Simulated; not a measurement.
Spin polarisation of the 6p4 shell in Fr3+. Start: [Hg] 6p(up 2, down 2); electrons of 6p are moved from spin down to spin up, other shells keep equal spins. Calculated with a radial shooting solver on a logarithmic mesh with Libxc functionals: non-relativistic Kohn-Sham, BLYP, spin-polarised, spherical densities, point nucleus.

| moment (Bohr magnetons) | E - E(0) (eV) | e(6p up) (eV) | e(6p down) (eV) | 6s down minus up (eV) |
|---|---|---|---|---|
| 0 | 0.000 | -36.046 | -36.046 | 0.000 |
| 0.5 | -0.044 | -36.217 | -35.864 | 0.346 |
| 1 | -0.176 | -36.376 | -35.673 | 0.689 |
| 1.5 | -0.395 | -36.522 | -35.476 | 1.026 |
| 2 | -0.698 | -36.653 | -35.275 | 1.356 |

At moment 2 the spin-polarisation energy is -0.698 eV and the 6p exchange splitting 1.378 eV, that is 0.689 eV per Bohr magneton; E = -I m^2/4 would give I = 0.698 eV.

Run times: 5 timed runs behind this took 0.24 to 0.26 s of wall time each (median 0.25 s), on one thread (processor not recorded).
